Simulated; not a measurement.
Geometry optimisation, DFT PBEsol, scalar-relativistic, plane waves, PAW.

The input (input.yaml):

```yaml
crystal:
  lattice:
    - [10.86, 0.0, 0.0]
    - [0.0, 10.86, 0.0]
    - [0.0, 0.0, 10.86]
  atoms:
    - { symbol: Sn, position: [0.4999596, 0.000109, -0.0043791], spin: 1.0 }
    - { symbol: Si, position: [0.6242401, 0.1220713, 0.1214256] }
    - { symbol: Si, position: [0.747922, 0.2518522, 0.0022424] }
    - { symbol: Si, position: [0.8736276, 0.3768095, 0.1262321] }
    - { symbol: Si, position: [0.7560064, -0.0076315, 0.2546542] }
    - { symbol: Si, position: [0.8740653, 0.1241572, 0.3755761] }
    - { symbol: Si, position: [-0.0028968, -0.0022411, -0.0034872] }
    - { symbol: Si, position: [0.1241601, 0.1232577, 0.1283329] }
    - { symbol: Si, position: [0.2474165, 0.2466075, -0.0018314] }
    - { symbol: Si, position: [0.3742394, 0.3754285, 0.1218445] }
    - { symbol: Si, position: [0.4980213, 0.4978508, -0.0018941] }
    - { symbol: Si, position: [0.6251864, 0.6275454, 0.1249553] }
    - { symbol: Si, position: [0.7522441, 0.7522065, -0.0022804] }
    - { symbol: Si, position: [0.8756549, 0.8766145, 0.1261939] }
    - { symbol: Si, position: [0.2478424, 0.0004713, 0.2506335] }
    - { symbol: Si, position: [0.3773052, 0.1299034, 0.3767484] }
    - { symbol: Si, position: [0.4997511, 0.2472684, 0.2481601] }
    - { symbol: Si, position: [0.6226929, 0.3823926, 0.3727438] }
    - { symbol: Si, position: [0.7479763, 0.502127, 0.2514824] }
    - { symbol: Si, position: [0.8752917, 0.6237785, 0.3789413] }
    - { symbol: Si, position: [0.4956345, -9.04e-05, 0.4999429] }
    - { symbol: Si, position: [0.6283194, 0.1228444, 0.6270214] }
    - { symbol: Si, position: [0.7517993, 0.2531626, 0.4996394] }
    - { symbol: Si, position: [0.8790728, 0.38071, 0.6274462] }
    - { symbol: Si, position: [0.7500454, -0.0029928, 0.7482575] }
    - { symbol: Si, position: [0.874619, 0.1269099, 0.8735051] }
    - { symbol: Si, position: [-0.000294, 0.4985279, 0.0030842] }
    - { symbol: Si, position: [0.1242303, 0.621695, 0.1234397] }
    - { symbol: Si, position: [0.2526718, 0.7501224, 0.0029131] }
    - { symbol: Si, position: [0.374971, 0.8773146, 0.1266572] }
    - { symbol: Si, position: [0.0008812, 0.2498209, 0.2509156] }
    - { symbol: Si, position: [0.1210545, 0.3763871, 0.3754617] }
    - { symbol: Si, position: [0.2519985, 0.4987479, 0.2538519] }
    - { symbol: Si, position: [0.3762296, 0.625462, 0.3720743] }
    - { symbol: Si, position: [0.5026072, 0.7482654, 0.2514658] }
    - { symbol: Si, position: [0.6257052, 0.8715365, 0.3750359] }
    - { symbol: Si, position: [0.0004444, 0.0005229, 0.5011514] }
    - { symbol: Si, position: [0.1242324, 0.1282477, 0.6297125] }
    - { symbol: Si, position: [0.2502237, 0.2493208, 0.4945536] }
    - { symbol: Si, position: [0.374681, 0.3697298, 0.6290876] }
    - { symbol: Si, position: [0.5005547, 0.4981616, 0.4975501] }
    - { symbol: Si, position: [0.6273196, 0.6297607, 0.6254739] }
    - { symbol: Si, position: [0.7471555, 0.7492226, 0.4997193] }
    - { symbol: Si, position: [0.8785749, 0.8755906, 0.6255455] }
    - { symbol: Si, position: [0.2501942, 0.0013166, 0.7498508] }
    - { symbol: Si, position: [0.4981889, 0.2475427, 0.7490926] }
    - { symbol: Si, position: [0.6228743, 0.3713485, 0.8788377] }
    - { symbol: Si, position: [0.7492699, 0.498664, 0.7548718] }
    - { symbol: Si, position: [0.8723837, 0.6235273, 0.8705022] }
    - { symbol: Si, position: [8.56e-05, 0.7495001, 0.2479931] }
    - { symbol: Si, position: [0.1272875, 0.8759719, 0.3713313] }
    - { symbol: Si, position: [0.0013373, 0.5010904, 0.4967704] }
    - { symbol: Si, position: [0.127068, 0.6318553, 0.6239501] }
    - { symbol: Si, position: [0.2506966, 0.7516603, 0.5020505] }
    - { symbol: Si, position: [0.3791695, 0.8747832, 0.6243545] }
    - { symbol: Si, position: [-0.0031399, 0.2425181, 0.7510635] }
    - { symbol: Si, position: [0.1147831, 0.3783751, 0.8790385] }
    - { symbol: Si, position: [0.2481783, 0.498558, 0.7517538] }
    - { symbol: Si, position: [0.3748614, 0.6283437, 0.879133] }
    - { symbol: Si, position: [0.4994612, 0.7499529, 0.7523853] }
    - { symbol: Si, position: [0.627267, 0.872025, 0.875521] }
    - { symbol: Si, position: [-0.0033897, 0.7523515, 0.7502377] }
    - { symbol: Si, position: [0.1239336, 0.8750007, 0.873544] }
magnetization:
  spin_polarized: true
total_charge: -1
basis:
  ecutwfc: 420.0
kpoints:
  mp_grid: { grid: [1, 1, 1] }
hamiltonian:
  xc: pbesol
  pseudopotentials: { kind: paw, paw: { folder: soft_1 } }
scf:
  occupations: { method: gaussian, width: 0.02 }
  lower_state_search: "off"
relax:
  f_tol: 0.03
  max_steps: 60
  adjacent_minimum: "off"
output:
  write_density: true
  write_potential: true
  elf: true
  volumetric_format: npy
```

Launched with:

```bash
$ dft run input.yaml --threads 4 --pin off --max-ram 10240MiB --backend cpu --events-out ev --progress --plain --runs-dir out
```

Question: Where does it end, and by what steps?

Answer: It converged. Limits of this set-up: coarse k mesh, PAW files made for another functional, charged cell in a uniform background, uncorrected. After 9 steps the energy has fallen by 2.190 eV; Sn1 moved furthest, 1.11 Å. Joined: Sn1–Si9 (3.83 → 2.88 Å), Sn1–Si45 (3.81 → 2.84 Å), Sn1–Si46 (3.79 → 2.88 Å).

```tsv
step	energy less start (eV)	largest force component (eV/Å)	accepted
0	0.0000	1.965	yes
1	-1.6371	0.560	yes
2	-1.9124	0.280	yes
3	-2.0068	0.207	yes
4	-2.0886	0.153	yes
5	-2.1653	0.097	yes
6	-2.1666	0.173	yes
7	-2.1877	0.037	yes
8	-2.1891	0.035	yes
9	-2.1898	0.010	yes
```

```xyz
63
Lattice="10.8600 0.0000 0.0000 0.0000 10.8600 0.0000 0.0000 0.0000 10.8600" Properties=species:S:1:pos:R:3
Sn 4.766 0.650 -0.658
Si 6.725 1.419 1.299
Si 8.178 2.731 0.005
Si 9.524 4.082 1.378
Si 8.103 0.010 2.679
Si 9.503 1.351 4.078
Si 0.004 -0.006 0.008
Si 1.348 1.338 1.399
Si 2.802 2.629 0.080
Si 4.091 4.077 1.389
Si 5.432 5.422 0.008
Si 6.774 6.809 1.348
Si 8.075 8.219 -0.024
Si 9.485 9.511 1.344
Si 2.704 -0.018 2.761
Si 4.082 1.343 4.093
Si 5.431 2.729 2.753
Si 6.802 4.083 4.098
Si 8.146 5.443 2.721
Si 9.509 6.778 4.083
Si 5.432 -0.006 5.440
Si 6.826 1.338 6.781
Si 8.171 2.729 5.432
Si 9.552 4.045 6.807
Si 8.187 -0.018 8.139
Si 9.517 1.343 9.517
Si 0.008 5.423 0.005
Si 1.349 6.760 1.396
Si 2.697 8.110 0.008
Si 4.000 9.583 1.273
Si -0.002 2.728 2.746
Si 1.372 4.045 4.128
Si 2.716 5.412 2.758
Si 4.079 6.801 4.065
Si 5.403 8.218 2.651
Si 6.768 9.511 4.060
Si 0.021 0.010 5.456
Si 1.449 1.312 6.883
Si 2.746 2.687 5.476
Si 4.119 3.997 6.857
Si 5.429 5.422 5.444
Si 6.822 6.759 6.782
Si 8.142 8.151 5.406
Si 9.529 9.475 6.769
Si 2.827 -0.107 8.263
Si 5.507 2.627 8.238
Si 6.814 4.077 9.526
Si 8.183 5.412 8.151
Si 9.490 6.801 9.514
Si -0.028 8.150 2.717
Si 1.333 9.476 4.103
Si 0.004 5.424 5.440
Si 1.382 6.738 6.815
Si 2.703 8.121 5.430
Si 4.093 9.457 6.773
Si 0.041 2.686 8.181
Si 1.421 3.999 9.554
Si 2.752 5.376 8.188
Si 4.084 6.772 9.519
Si 5.434 8.109 8.132
Si 6.697 9.583 9.434
Si -0.003 8.119 8.138
Si 1.337 9.458 9.528
```

Whether the end is a true minimum wasn't checked by a vibrational analysis.

Time of the run: 2 min on 4 threads of Arm Neoverse V2, on a shared host, peak memory 1.7 GiB.
